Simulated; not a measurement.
A set of 12 reactions (isomerisation), with CCSD(T)/CBS values in kJ/mol:

| reaction | ΔE |
| --- | --- |
| `C[SiH](N)N` → `NCN[SiH3]` | 208.5 |
| `C=CCCC=C` → `CCC#CCC` | 23.9 |
| `[GeH3][Al]1[CH2][SiH2]1` → `[CH2]1[AlH][GeH2][SiH2]1` | -123.7 |
| `CC[Si]O[SiH3]` → `O[Si]1([SiH3])CC1` | 86.9 |
| `O/C(F)=N/[SiH3]` → `NC1(F)O[SiH2]1` | 79.0 |
| `C/N=C\[Se]C` → `C[Se]CC=N` | -15.2 |
| `N[SiH2]OC=O` → `N[SiH]1OCO1` | -44.0 |
| `N[SiH2][Al]([OH])[Cl]` → `[NH2][Al]([OH])[SiH2]Cl` | 16.8 |
| `C[SiH2]BO[SiH3]` → `CB[SiH](O)[SiH3]` | 127.8 |
| `C[SiH](O)Cl` → `CO[SiH2]Cl` | 107.4 |
| `C=CC(=O)OCC` → `CC(=O)CC(C)=O` | -24.6 |
| `NC([SiH3])S[SiH3]` → `C[SiH](S)N[SiH3]` | -253.9 |

Gas-phase electronic energies from the program, PBE0-D4/def2-TZVP geometries. CBS: MP2 limit from def2 TZ/QZ plus the TZ coupled-cluster correction, frozen cores. Double bonds are as drawn, so ΔE can hold a change between cis and trans. DFT in def2-TZVPP. B3LYP here is the variant with VWN-RPA as its local correlation; programs differ in this. For Ge, Se outer-core shells are correlated without core-valence functions, which leaves a few kJ/mol of doubt a bond. Scalar relativity is left out up to krypton. One conformer a species, not always the lowest.

Task: Give the mean, mean absolute and largest difference (level minus CCSD(T)/CBS, kJ/mol) for: ωB97M-V, B2PLYP, PBE, r2SCAN, B3LYP, HF/def2-TZVPP, MP2/def2-TZVPP, SCS-MP2/def2-TZVPP, CCSD/def2-TZVPP, CCSD(T)/def2-TZVPP, MP2/def2-QZVPP, SCS-MP2/def2-QZVPP, HF/CBS(def2), MP2/CBS(def2). (An estimate is asked.)

Result: Computed: 
```json
{"level": "ωB97M-V", "mean": "0.4", "mean absolute": "2.0", "largest": "5.5"}
{"level": "B2PLYP", "mean": "2.8", "mean absolute": "5.9", "largest": "13.7"}
{"level": "PBE", "mean": "-0.5", "mean absolute": "13.2", "largest": "-30.2"}
{"level": "r2SCAN", "mean": "0.1", "mean absolute": "7.2", "largest": "-26.5"}
{"level": "B3LYP", "mean": "4.2", "mean absolute": "8.3", "largest": "19.6"}
{"level": "HF/def2-TZVPP", "mean": "6.1", "mean absolute": "15.1", "largest": "46.4"}
{"level": "MP2/def2-TZVPP", "mean": "-1.0", "mean absolute": "4.7", "largest": "-15.0"}
{"level": "SCS-MP2/def2-TZVPP", "mean": "0.5", "mean absolute": "5.6", "largest": "12.7"}
{"level": "CCSD/def2-TZVPP", "mean": "0.7", "mean absolute": "4.1", "largest": "10.2"}
{"level": "CCSD(T)/def2-TZVPP", "mean": "1.1", "mean absolute": "2.9", "largest": "7.6"}
{"level": "MP2/def2-QZVPP", "mean": "-1.7", "mean absolute": "5.3", "largest": "-14.9"}
{"level": "SCS-MP2/def2-QZVPP", "mean": "-0.1", "mean absolute": "4.5", "largest": "-12.3"}
{"level": "HF/CBS(def2)", "mean": "6.1", "mean absolute": "15.3", "largest": "45.0"}
{"level": "MP2/CBS(def2)", "mean": "-2.2", "mean absolute": "6.0", "largest": "-15.0"}
```

The largest T1 diagnostic in the set is 0.015, for `CC(=O)CC(C)=O` (customary mark 0.02).

CCSD(T)/CBS is a level of theory with its own doubt, and the functionals carry their triple-zeta basis error, so these figures describe this set and don't rank the functionals.

Wall times of runs on species here (9 to 16 atoms): PBE0-D4/def2-TZVPP single point (24 runs), 1.4 to 6.5 s each on 2 to 4 threads, plus one NVIDIA H100 GPU for 6 of the runs; B97M-V/def2-TZVPP single point (9 runs), 4.3 to 15 s each on 2 to 4 threads, plus one NVIDIA H100 GPU for 2 of the runs; wB97M-V/def2-TZVPP single point (24 runs), 4 to 20 s each on 2 to 4 threads, plus one NVIDIA H100 GPU for 6 of the runs; PBE0-D4/def2-TZVP relaxation (24 runs), 14 s to 2.5 min each on 2 to 4 threads, plus one NVIDIA H100 GPU for 6 of the runs; CCSD(T)/def2-TZVPP single point (24 runs), 5.5 s to 13 min each on 2 to 4 threads, plus one NVIDIA H100 GPU for 6 of the runs; PBE0-D4/def2-TZVP vibrational analysis (9 runs), 1.7 to 3.6 min each on 2 to 4 threads, plus one NVIDIA H100 GPU for 2 of the runs. They ran on various AMD EPYC, Arm Neoverse and Intel Xeon processors (where recorded). Some hosts and some GPUs were shared, and the program was a development build.
